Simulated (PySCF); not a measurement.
Gas-phase reaction: Si(OH)₃OCH₃ + 2 H₃SiCCH = CH₃ + 3 SiH + 4 HCHO (formaldehyde)

Method: PySCF energies plus ideal-gas RRHO corrections (1 bar). † marks an energy on the PBE0/def2-TZVP geometry and frequencies; other levels use their own. Open shells (unrestricted): CH₃ (multiplicity 2), SiH (multiplicity 2, electronic degeneracy 4); the rest are closed-shell singlets. Spin-orbit splitting is ignored; it lowers the true energy and changes the entropy of SiH. No R ln 2 is added for the mirror-image form of Si(OH)₃OCH₃. Si(OH)₃OCH₃: computed as isolated molecules; such fragments, hydroxides, amides, oligomers or adducts are transient or little studied in the gas. The harmonic model lacks anharmonicity and excited electronic states, which grow with temperature; levels with a mode under 35 cm⁻¹ are left out. Internal rotation in Si(OH)₃OCH₃ is treated as a harmonic vibration of one conformer, which makes the entropy rough.

ΔH° and ΔS° at 298 K: PBE/def2-TZVP† 1519 kJ, 750 J/K; PBE0/def2-SVP† 1477 kJ, 750 J/K; PBE0/def2-TZVP 1570 kJ, 750 J/K; r2SCAN/def2-TZVP† 1629 kJ, 750 J/K; LDA/def2-TZVP† 1794 kJ, 750 J/K.

Problem. With the heat capacities included, give log10 K (1 bar) at 800, 1600, 1800, 2000, 2500 K from PBE/def2-TZVP†, PBE0/def2-SVP†, PBE0/def2-TZVP, r2SCAN/def2-TZVP†, LDA/def2-TZVP†.

Solution. 
| T (K) | PBE/def2-TZVP† | PBE0/def2-SVP† | PBE0/def2-TZVP | r2SCAN/def2-TZVP† | LDA/def2-TZVP† |
|---|---|---|---|---|---|
| 800 | -60.8 | -58.1 | -64.1 | -68.0 | -78.7 |
| 1600 | -12.8 | -11.4 | -14.5 | -16.4 | -21.8 |
| 1800 | -7.6 | -6.4 | -9.1 | -10.8 | -15.6 |
| 2000 | -3.5 | -2.4 | -4.8 | -6.4 | -10.7 |
| 2500 | 3.8 | 4.7 | 2.7 | 1.5 | -2.0 |
